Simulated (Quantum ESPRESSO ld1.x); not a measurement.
Results of a calculation; reference values are marked as such.
All-electron atom: Np37+ in [Kr] 4d10 4f10. Level of theory: Dirac Kohn-Sham, LDA (Slater exchange, Perdew-Zunger correlation), spin-unpolarised, spherical densities, point nucleus; open shells are shared between the two j in proportion to 2j + 1 (ld1.x of Quantum ESPRESSO 7.5).

Spin-orbit splittings of the eigenvalues, e(l+1/2) - e(l-1/2), with zeta = 2 splitting/(2l+1) and mean radii in bohr:

| shell | occ. | splitting (eV) | zeta (eV) | <r> j=l-1/2 | <r> j=l+1/2 |
|---|---|---|---|---|---|
| 2p | 6 | 4041 | 2694 | 0.04493 | 0.05529 |
| 3p | 6 | 939.6 | 626.4 | 0.1356 | 0.1540 |
| 3d | 10 | 190.0 | 76.00 | 0.1326 | 0.1380 |
| 4p | 6 | 263.8 | 175.8 | 0.3042 | 0.3371 |
| 4d | 10 | 50.38 | 20.15 | 0.3290 | 0.3383 |
| 4f | 10 | 14.28 | 4.079 | 0.3157 | 0.3198 |

The calculation behind this needed 1.2 s (wall time) on one thread (processor not recorded).
